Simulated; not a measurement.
Consider the formal exchange of groups at the Si–C bond: `F[SiH](F)C#C[SiH3]` + `C[CH2][GeH3]` → `C[CH2][GeH2][SiH3]` + `C#C[SiH](F)F`.

Calculated with an electronic-structure code (gas phase, PBE0-D4/def2-TZVP geometries, no zero-point term in ΔE). CCSD(T)/CBS adds triple-zeta CCSD(T) − MP2 to the extrapolated MP2 energy (def2 sets, frozen cores). Functionals use def2-TZVPP. For Ge outer-core shells are correlated without core-valence functions, which leaves a few kJ/mol of doubt a bond. Scalar relativity is left out up to krypton. Each species was taken in one conformer, which may not be the lowest.

| level | ΔE (kJ/mol) |
| --- | --- |
| r2SCAN-D4 | 17.8 |
| PBE | 12.8 |
| HF/def2-TZVPP | 32.4 |
| SCS-MP2/def2-TZVPP | 25.9 |

Q: What does CCSD(T)/CBS give? (Best estimate.)

A: the program gave: +17.3 kJ/mol. The listed levels differ from it by 0.5, -4.5, 15.1, 8.6 kJ/mol.

Largest T1 diagnostic among the species: 0.013.

In def2-TZVPP, CCSD(T) changes the Hartree–Fock value by −14.2 kJ/mol (the triples alone add −0.8 kJ/mol) and MP2 changes it by −9.6 kJ/mol. The D4 term adds −4.2 kJ/mol with B3LYP and −2.5 kJ/mol with PBE0; it sums over pairs of atoms, weighted by their polarisabilities, and B3LYP, whose exchange is more repulsive, gets the larger term.

B3LYP here is the variant with VWN-RPA as its local correlation; programs differ in this.

CCSD(T)/CBS has its own doubt, a few kJ/mol and more with outer-core shells, so smaller differences from it don't rank the levels.

Wall times of runs on species here (7 to 14 atoms): PBE0-D4/def2-TZVPP single point (4 runs), 1.8 to 2.7 s each on 2 to 4 threads, plus one NVIDIA H100 GPU for one of the runs; PBE0-D4/def2-TZVP vibrational analysis (3 runs), 67 s to 2.1 min each on 2 to 4 threads. They ran on AMD EPYC 7R13 or Arm Neoverse V2 (where recorded). Some hosts and some GPUs were shared, so the times are rough. The program was a development build.
